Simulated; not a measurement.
`[I][GaH][CH]1CO1` + `BC` → `BCC1CO1` + `[GaH2][I]`  (formal exchange of groups at a C–Ga bond)

Gas-phase electronic energies from the program, PBE0-D4/def2-TZVP geometries. CBS: MP2 limit from def2 TZ/QZ plus the TZ coupled-cluster correction, frozen cores. This one scheme is used for every species. Functionals use def2-TZVPP. Elements past krypton have def2 core potentials. For Ga, I outer-core shells are correlated without core-valence functions, which leaves a few kJ/mol of doubt a bond. Scalar relativity is left out up to krypton. Each species was taken in one conformer, which may not be the lowest.

`[I][GaH][CH]1CO1`:

Z-matrix (Å, degrees):
```
C
Ga 1 1.965
O 1 1.433 2 116.0
C 1 1.472 2 120.3 3 -66.3
H 1 1.090 2 118.8 3 139.9
I 2 2.492 1 113.7 3 35.9
H 2 1.560 1 129.0 3 -145.0
H 4 1.088 1 118.5 2 -152.3
H 4 1.088 1 119.8 2 -0.3
```

`BC`:

```xyz
7

B     0.147    0.066   -0.864
C    -0.161    0.012    0.652
H    -0.493   -0.579   -1.646
H     1.074    0.700   -1.282
H    -1.192   -0.240    0.909
H     0.451   -0.837    1.007
H     0.174    0.878    1.225
```

`BCC1CO1`:

Cartesian coordinates in Å:
```
B 1.284 -0.396 1.493
C 0.395 -0.670 0.248
C -0.120 0.531 -0.487
C -1.387 0.530 -1.209
O -1.274 1.148 0.064
H 1.501 -1.272 2.279
H 1.817 0.665 1.649
H 1.080 -1.234 -0.416
H -0.416 -1.374 0.462
H 0.642 1.242 -0.807
H -1.541 1.210 -2.044
H -1.982 -0.380 -1.231
```

`[GaH2][I]`:

Z-matrix (Å, degrees):
```
Ga
I 1 2.491
H 1 1.558 2 115.9
H 1 1.558 2 115.9 3 -180.0
```

CCSD(T)/CBS gives +19.9 kJ/mol.

Question: Another level gave +16.6 kJ/mol. Which?
A. PBE0/def2-TZVPP
B. MP2/def2-TZVPP
C. PBE/def2-TZVPP
D. HF/def2-TZVPP

Answer: C. PBE 16.6, PBE0 12.0, HF/def2-TZVPP -0.9, MP2/def2-TZVPP 22.0 kJ/mol.

Largest T1 diagnostic among the species: 0.012.

In def2-TZVPP, CCSD(T) changes the Hartree–Fock value by +18.5 kJ/mol (the triples alone add +2.8 kJ/mol) and MP2 changes it by +22.9 kJ/mol. The D4 term adds +4.4 kJ/mol with B3LYP and +2.4 kJ/mol with PBE0; it sums over pairs of atoms, weighted by their polarisabilities, and B3LYP, whose exchange is more repulsive, gets the larger term.

CCSD(T)/CBS has its own doubt, a few kJ/mol and more with outer-core shells, so smaller differences from it don't rank the levels.

B3LYP here is the variant with VWN-RPA as its local correlation; programs differ in this.

Wall times of runs on species here (4 to 12 atoms): PBE0-D4/def2-TZVPP single point (4 runs), 1.1 to 4.4 s each; PBE0-D4/def2-TZVP relaxation (4 runs), 10 s to 1.8 min each; PBE0-D4/def2-TZVP vibrational analysis (3 runs), 29 s to 3.2 min each; CCSD(T)/def2-TZVPP single point (4 runs), 7 s to 6.7 min each. They ran on 2 to 4 threads of Arm Neoverse V1 (where recorded). Some hosts were shared, so the times are rough. The program was a development build.
